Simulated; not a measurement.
Species: Dy+. Configuration: [Kr] 4d10 4f10 5s1 5p6 6s1 5f1 (not the ground configuration).

Method: Dirac Kohn-Sham, PBE, spin-unpolarised, spherical densities, point nucleus; open shells fill j = l - 1/2 first; computed with a radial shooting solver on a logarithmic mesh with Libxc functionals.

Energy parts (eV):
part                      energy
total                 -331051.42
kinetic                363199.01
electron-nucleus      -815357.42
Hartree                128287.78
exchange-correlation    -7180.80

Orbitals (lengths in bohr, moments of r in powers of bohr; r(max) is where P^2 peaks; r(90%) holds 90 % of the orbital's charge):
| orbital | occ. | eigenvalue (eV) | r(max) | r(90%) | <r^4> | <r> |
|---|---|---|---|---|---|---|
| 1s1/2 | 2 | -53619.93 | 0.01337 | 0.0382 | 9.912e-07 | 0.02111 |
| 2s1/2 | 2 | -8937.762 | 0.07620 | 0.139 | 0.0001552 | 0.08921 |
| 2p1/2 | 2 | -8500.402 | 0.05740 | 0.123 | 0.00009555 | 0.07437 |
| 2p3/2 | 4 | -7700.091 | 0.06342 | 0.132 | 0.0001279 | 0.08143 |
| 3s1/2 | 2 | -2001.771 | 0.2156 | 0.344 | 0.005956 | 0.2341 |
| 3p1/2 | 2 | -1811.163 | 0.2030 | 0.336 | 0.005381 | 0.2238 |
| 3p3/2 | 4 | -1644.946 | 0.2157 | 0.355 | 0.006688 | 0.2371 |
| 3d3/2 | 4 | -1317.719 | 0.1708 | 0.327 | 0.004768 | 0.2096 |
| 3d5/2 | 6 | -1281.422 | 0.1744 | 0.332 | 0.005100 | 0.2138 |
| 4s1/2 | 2 | -409.1341 | 0.4945 | 0.762 | 0.1468 | 0.5301 |
| 4p1/2 | 2 | -333.9892 | 0.4978 | 0.787 | 0.1662 | 0.5407 |
| 4p3/2 | 4 | -296.9189 | 0.5248 | 0.832 | 0.2070 | 0.5713 |
| 4d3/2 | 4 | -173.2854 | 0.5301 | 0.909 | 0.2936 | 0.6041 |
| 4d5/2 | 6 | -166.5795 | 0.5389 | 0.925 | 0.3155 | 0.6150 |
| 5s1/2 | 1 | -64.9604 | 1.154 | 1.85 | 5.104 | 1.286 |
| 5p1/2 | 2 | -44.3190 | 1.256 | 2.10 | 8.367 | 1.435 |
| 5p3/2 | 4 | -39.3256 | 1.335 | 2.24 | 10.81 | 1.529 |
| 4f5/2 | 6 | -19.9426 | 0.5371 | 1.44 | 2.397 | 0.8333 |
| 4f7/2 | 4 | -19.0454 | 0.5424 | 1.47 | 2.616 | 0.8475 |
| 6s1/2 | 1 | -12.9713 | 2.955 | 4.75 | 220.5 | 3.304 |
| 5f5/2 | 1 | -2.5176 | 7.373 | 11.8 | 8085 | 8.044 |
| 5f7/2 | 0 | -2.5146 | 7.387 | 11.8 | 8130 | 8.059 |

The highest occupied level is 5f5/2 at -2.518 eV. Summed over all electrons, <r^2> = 119.8 bohr^2, which gives a Langevin (diamagnetic) susceptibility term of -94.9 x 10^-6 cm^3/mol. The density falls to 0.001 e/bohr^3 at r = 4.46 bohr.

Timing: the run behind this took 0.27 s of wall time on one thread (processor not recorded).
